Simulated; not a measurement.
Th71+, configuration [Ar] 3d1 (the NIST ground configuration).

Method: scalar-relativistic Kohn-Sham, PBEsol, spin-polarised, spherical densities, finite nucleus; open shells are filled with parallel spins first (spin-orbit coupling, left out, can overturn this in heavy ions); Fermi nuclear charge, rms radius 5.7848 fm; computed with a radial shooting solver on a logarithmic mesh with Libxc functionals.

Energy parts (eV):
total: -558520.86
kinetic: 673043.90
electron-nucleus: -1280711.81
Hartree: 55413.04
exchange-correlation: -6265.99

Orbitals (lengths in bohr, moments of r in powers of bohr; <r^-3> diverges for s and p1/2; r(max) is where P^2 peaks; r(90%) holds 90 % of the orbital's charge):
| orbital | occ. | eigenvalue (eV) | <r^-3> | <r^2> | r(max) | r(90%) |
|---|---|---|---|---|---|---|
| 1s up | 1 | -115770.0 | - | 0.0002786 | 0.008456 | 0.0261 |
| 1s down | 1 | -115769.9 | - | 0.0002786 | 0.008456 | 0.0261 |
| 2s up | 1 | -26126.82 | - | 0.004114 | 0.04982 | 0.0917 |
| 2s down | 1 | -26119.55 | - | 0.004112 | 0.04981 | 0.0917 |
| 2p up | 3 | -22836.33 | 43920 | 0.003615 | 0.04225 | 0.0887 |
| 2p down | 3 | -22830.17 | 43950 | 0.003613 | 0.04224 | 0.0887 |
| 3s up | 1 | -10178.90 | - | 0.02394 | 0.1366 | 0.211 |
| 3s down | 1 | -10169.96 | - | 0.02396 | 0.1366 | 0.211 |
| 3p up | 3 | -9233.786 | 12200 | 0.02464 | 0.1372 | 0.217 |
| 3p down | 3 | -9224.992 | 12180 | 0.02466 | 0.1372 | 0.217 |
| 3d up | 1 | -8533.332 | 1424 | 0.01954 | 0.1100 | 0.198 |
| 3d down | 0 | -8522.025 | 1423 | 0.01956 | 0.1100 | 0.198 |

The highest occupied level is 3d up at -8533.3 eV. The density falls to 0.001 e/bohr^3 at r = 0.48 bohr. Spin moment in Bohr magnetons: 1. For comparison, the ionisation energy in NIST's Atomic Spectra Database is 8720 eV (theoretical). In exact Kohn-Sham theory the highest level is minus the ionisation energy, but local and semilocal functionals leave it too shallow, through self-interaction and a potential that decays too fast; potentials with the right tail come closer.

Time and hardware: the calculation behind this needed 0.11 s of wall time on one thread (processor not recorded).
